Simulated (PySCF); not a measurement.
**NMR parameters of InH2(NCO)**

InH2(NCO), CH2InNO.

Geometry (Å), atoms numbered from 1 in this order:
```xyz
6

In    0.6944    1.2194    0.0027
H     2.3878    0.9820    0.0513
H    -0.3486    2.5744   -0.0332
N    -0.3345   -0.5503   -0.0219
C    -0.9148   -1.5991   -0.0061
O    -1.4843   -2.6265    0.0072
```

GIAO calculations in PySCF on the PBE0-D3(BJ)/def2-SVP structure: isolated species, scalar relativity only through the core potential, equivalent atoms averaged; basis pcSseg-1 (def2-TZVP on In).

Task: Give the isotropic shieldings (ppm) with KT2, PBE0.

Result: 
```csv
atoms,environment,KT2,PBE0
O6,oxygen bonded to C,192.3,198.2
N4,"nitrogen bonded to C, In",185.0,196.4
C5,"carbon bonded to N, O",60.4,52.9
H2/H3,hydrogen on a In bonded to N,25.06,25.41
HOMO–LUMO gap (eV),–,3.59,5.64
```

Task: And the chemical shifts, against references computed in the same way?

Result: 
```tsv
atoms	nucleus, reference	KT2	PBE0
O6	17O, H2O	138.4	136.4
N4	15N, NH3	79.3	69.3
C5	13C, TMS	122.8	131.5
H2/H3	1H, TMS	6.11	5.86
```

Task: Which part of the shielding of O6 depends on the functional?

Result: Diamagnetic: KT2 401, PBE0 400 ppm; paramagnetic: KT2 -209, PBE0 -202 ppm. The diamagnetic part, set mainly by inner electrons, hardly moves; the paramagnetic part goes with low-lying magnetically allowed excitations and carries the spread.

In is described by an effective core potential, so it has no shielding of its own here; spin–orbit effects on the atoms bonded to it, which can be large, are absent, and the values of these neighbours are rough. Experimental scales use liquid or dissolved standards, which lie at an offset from isolated NH3 (liquid NH3: subtract about 20 ppm) and H2O (liquid H2O: subtract about 36 ppm).

Wall times with 6 atoms in the input: PBE0/pcSseg-1 In:def2-TZVP NMR shielding, 6.5 s; KT2/pcSseg-1 In:def2-TZVP NMR shielding, 8.8 s. They ran on one thread (processor not recorded). This isn't a like-for-like benchmark.
